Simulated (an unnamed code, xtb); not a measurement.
C2HBSe: 4 structures ranked

4 gas-phase structures of C2HBSe, found in a search over its isomers (lower ones may exist). Each was relaxed with GFN2-xTB:

A. `[Se]=C1B=C1`, a singlet
B. `C#CB=[Se]`, a singlet
C. `[CH+]=[B-]=C=[Se]`, a singlet
D. `B=C=C=[Se]`, a singlet

Q: Which do you expect lowest at r2SCAN-D4/def2-SVP, and how would the others follow?

A: Calculated order at r2SCAN-D4/def2-SVP: B (0.0), D (24.6), C (57.6), A (63.8) kcal/mol.

Energies above the lowest of each column, in kcal/mol; the last columns are at BLYP-D3(BJ)/def2-SVP geometries and were run for some of them only (a dash: not run or not comparable):

| structure | GFN2-xTB | HF/STO-3G | r2SCAN-D4/def2-SVP | BLYP-D3(BJ)/def2-SVP | CCSD(T)/def2-TZVPP |
| --- | --- | --- | --- | --- | --- |
| B | 0.0 | 0.0 | 0.0 | 0.0 | 0.0 |
| D | 16.2 | 44.4 | 24.6 | 22.3 | 32.8 |
| C | 63.7 | 103.1 | 57.6 | 52.1 | 62.5 |
| A | 62.6 | 106.2 | 63.8 | – | – |

Every level run on B puts it lowest or level with the lowest. Frequencies (BLYP-D3(BJ)/def2-SVP) were run for B, C, D alone. Large T1 diagnostics make some coupled-cluster values less sure.

Over these structures GFN2-xTB departs from r2SCAN-D4/def2-SVP by 3.9 kcal/mol on average once a common shift is removed. The r2SCAN-D4/def2-SVP energy: about 3.9 s on a shared host (unnamed code).

Hardware for the timed runs behind this: one thread of Intel Xeon at 2.5 GHz (Skylake/Cascade Lake). The machines were shared with other jobs. The unnamed code was a development build.
